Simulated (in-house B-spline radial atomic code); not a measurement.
# Binding energies in Po⁸⁺

NIST's tabulated ground configuration is [Xe] 4f14 5d8; each binding energy is the energy of the ion with one electron taken from that subshell, relaxed, less that of the parent. Level of theory: Dirac-Hartree-Fock, average of configuration, Fermi nucleus of rms radius 5.5628 fm; calculated with a B-spline radial code for spherical atoms. Energies include first-order Breit, QED and recoil terms.

| subshell | X-ray name | binding energy (eV) | -ε (eV) | relaxation (eV) |
| --- | --- | --- | --- | --- |
| 1s | K | 93223.1 | 93852.7 | 93.1 |
| 2s | L1 | 17062 | 17186.9 | 54.4 |
| 2p1/2 | L2 | 16366 | 16495.3 | 59.5 |
| 2p3/2 | L3 | 13937.8 | 14035.3 | 55.0 |
| 3p1/2 | M2 | 3976.5 | 4020.7 | 30.4 |
| 3p3/2 | M3 | 3425.4 | 3461.2 | 27.9 |
| 4s | N1 | 1120.7 | 1135.0 | 10.9 |
| 4p1/2 | N2 | 984.3 | 998.2 | 10.9 |
| 4p3/2 | N3 | 846.5 | 857.5 | 9.5 |
| 4f5/2 | N6 | 308.6 | 317.8 | 9.4 |
| 5s | O1 | 304 | 306.8 | 2.1 |
| 4f7/2 | N7 | 302.8 | 311.6 | 9.1 |
| 5p1/2 | O2 | 253.1 | 255.6 | 1.9 |
| 5p3/2 | O3 | 224.9 | 226.6 | 1.5 |
| 5d | O4,5 | 147.9 | 148.9 | 1.0 |

Relaxation = -ε minus the binding energy without Breit, QED and recoil terms.

(1) What does it cost to remove both a 5s and a 5p3/2 electron?

(2) What does it cost to remove both a 3p1/2 and a 4p3/2 electron?

(3) What does it cost to remove both a 2p1/2 and a 5p3/2 electron?

Answers

(1) 550.54 eV, which is 21.68 eV more than the two single binding energies together.

(2) 4869.8 eV, which is 46.88 eV more than the two single binding energies together.

(3) 16619 eV, which is 27.81 eV more than the two single binding energies together.

Timing: 34 timed runs behind this took 1.7 to 2.4 s of wall time each (median 1.8 s), on one thread (processor not recorded).
